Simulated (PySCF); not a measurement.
H2Be (SMILES [BeH2]), singlet, at a GFN2-xTB geometry (such geometries of metal compounds can be far from the true shape).

PySCF was given this input:
```python
from pyscf import gto, scf, dft

mol = gto.M(
    atom='''
Be    0.00000000    0.00000000    0.00000000
H     0.00000000    0.00000000    1.27939097
H    -0.00000000   -0.00000000   -1.27939097
''',
    basis='def2-svp',
    verbose=3,
)

mf = dft.RKS(mol)
mf.xc = 'b3lyp5'
mf.kernel()
mf.analyze()
```

Task: What does this run give for the HOMO energy, nuclear repulsion energy, number of basis functions, total energy?

Result: 
- HOMO energy = -8.66 eV
- nuclear repulsion energy = 3.5157 Eh
- number of basis functions = 19
- total energy = -15.8813 Eh
